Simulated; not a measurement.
Q: Neutral radon, [Rn]. Calculated with a radial shooting solver on a logarithmic mesh with Libxc functionals: non-relativistic Kohn-Sham, PBE, spin-polarised, spherical densities, point nucleus. Every spin shell is full or empty, so the densities are truly spherical. Functionals are evaluated on that one density, not self-consistently. Rank these exchange functionals by their error against the exact value of the orbitals, and give that value: LDA, B88, PBE, PBEsol, revPBE, PW91, AM05, APBE, TPSS, SCAN, r2SCAN, MS2, Tao-Mo.

A: Exact: -387.363 hartree. From best to worst, with 100 (|E| - |E exact|)/|E exact| (equal figures are ties): PW91 0.00, SCAN +0.02, B88 +0.02, APBE +0.19, r2SCAN -0.22, revPBE -0.30, PBE -0.38, TPSS -0.48, MS2 -0.70, Tao-Mo -0.87, PBEsol -1.79, AM05 -3.54, LDA -3.72.

Time and hardware: the calculation behind this needed 0.29 s of wall time on one thread of Intel Xeon Platinum 8488C. The host was shared, so the time is rough.
